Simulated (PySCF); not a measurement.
NMR parameters of Ga(AsMe3)Et3

Ga(AsMe3)Et3, C9H24AsGa.

Geometry (Å), atoms numbered from 1 in this order:
```xyz
35

Ga    0.002    0.018   -1.302
As   -0.003   -0.026    1.316
C     1.479    0.864    2.207
C    -1.528    0.801    2.193
C     0.030   -1.770    2.174
H     1.394    0.778    3.300
H     1.484    1.924    1.919
H     2.421    0.408    1.872
H    -1.598    1.850    1.874
H    -2.444    0.281    1.880
H    -1.431    0.753    3.288
H    -0.838   -2.352    1.836
H     0.943   -2.301    1.871
H     0.006   -1.672    3.270
C     1.983   -0.049   -1.603
C     2.669   -1.307   -1.082
H     2.448    0.852   -1.165
H     2.149    0.042   -2.692
H     3.754   -1.330   -1.290
H     2.560   -1.414    0.012
H     2.238   -2.220   -1.524
C    -0.929    1.773   -1.577
C    -0.199    2.986   -1.011
H    -1.952    1.713   -1.165
H    -1.066    1.896   -2.667
H    -0.716    3.941   -1.213
H    -0.079    2.922    0.085
H     0.818    3.080   -1.426
C    -1.059   -1.651   -1.632
C    -2.479   -1.626   -1.076
H    -0.507   -2.523   -1.238
H    -1.092   -1.803   -2.726
H    -3.053   -2.542   -1.304
H    -2.491   -1.517    0.023
H    -3.059   -0.777   -1.475
```

GIAO calculations in PySCF 2.14 on the PBE0-D3(BJ)/def2-SVP structure: isolated species, non-relativistic, equivalent atoms averaged; basis pcSseg-1 (pcSseg-2 on Ga).

Problem. Give the isotropic shieldings (ppm) with B3LYP, PBE, PBE0.

Solution. 
```json
{"atoms": "As2", "environment": "arsenic bonded to 3 C, Ga", "B3LYP": "1341", "PBE": "1325", "PBE0": "1407"}
{"atoms": "Ga1", "environment": "Ga bonded to 3 C, As", "B3LYP": "1319", "PBE": "1279", "PBE0": "1358"}
{"atoms": "C16/C23/C30", "environment": "carbon bonded to C, 3 H", "B3LYP": "163.3", "PBE": "163.9", "PBE0": "169.2"}
{"atoms": "C3/C4/C5", "environment": "carbon bonded to As, 3 H", "B3LYP": "165.9", "PBE": "165.9", "PBE0": "172.1"}
{"atoms": "C15/C22/C29", "environment": "carbon bonded to C, Ga, 2 H", "B3LYP": "176.0", "PBE": "175.7", "PBE0": "182.9"}
{"atoms": "H6/H7/H8/H9/H10/H11/H12/H13/H14", "environment": "hydrogen on a carbon bonded to As", "B3LYP": "30.29", "PBE": "30.07", "PBE0": "30.17"}
{"atoms": "H19/H20/H21/H26/H27/H28/H33/H34/H35", "environment": "hydrogen on a carbon bonded to C", "B3LYP": "30.30", "PBE": "30.07", "PBE0": "30.23"}
{"atoms": "H17/H18/H24/H25/H31/H32", "environment": "hydrogen on a carbon bonded to C, Ga", "B3LYP": "31.13", "PBE": "30.80", "PBE0": "31.07"}
{"atoms": "HOMO–LUMO gap (eV)", "environment": "–", "B3LYP": "6.46", "PBE": "4.88", "PBE0": "6.88"}
```

Problem. And the chemical shifts, against references computed in the same way?

Solution. 
| atoms | nucleus, reference | B3LYP | PBE | PBE0 |
| --- | --- | --- | --- | --- |
| As2 | ⁷⁵As, AsH3 | 522 | 546 | 503 |
| Ga1 | ⁷¹Ga, [Ga(H2O)6]3+ | 480 | 468 | 459 |
| C16/C23/C30 | ¹³C, TMS | 15.9 | 16.1 | 15.2 |
| C3/C4/C5 | ¹³C, TMS | 13.3 | 14.2 | 12.3 |
| C15/C22/C29 | ¹³C, TMS | 3.3 | 4.3 | 1.5 |
| H6/H7/H8/H9/H10/H11/H12/H13/H14 | ¹H, TMS | 1.10 | 1.12 | 1.09 |
| H19/H20/H21/H26/H27/H28/H33/H34/H35 | ¹H, TMS | 1.08 | 1.13 | 1.04 |
| H17/H18/H24/H25/H31/H32 | ¹H, TMS | 0.25 | 0.40 | 0.20 |

Problem. Which part of the shielding of As2 depends on the functional?

Solution. Diamagnetic: B3LYP 2884, PBE 2885, PBE0 2884 ppm; paramagnetic: B3LYP -1543, PBE -1559, PBE0 -1477 ppm. The diamagnetic part, set mainly by inner electrons, hardly moves; the paramagnetic part goes with low-lying magnetically allowed excitations and carries the spread.

Relativistic effects, spin–orbit coupling among them, are left out; they matter for As, Ga and for the light atoms bonded to it.

Wall time of the runs with 35 atoms in the input: B3LYP/pcSseg-1 Ga:pcSseg-2 NMR shielding, 4.9 min; PBE0/pcSseg-1 Ga:pcSseg-2 NMR shielding, 6.1 min; PBE/pcSseg-1 Ga:pcSseg-2 NMR shielding, 7.5 min. They ran on 2 threads of Intel Xeon at 2.5 GHz. Each time covers all that its run computed. The hosts were shared with other jobs, which can slow a run.
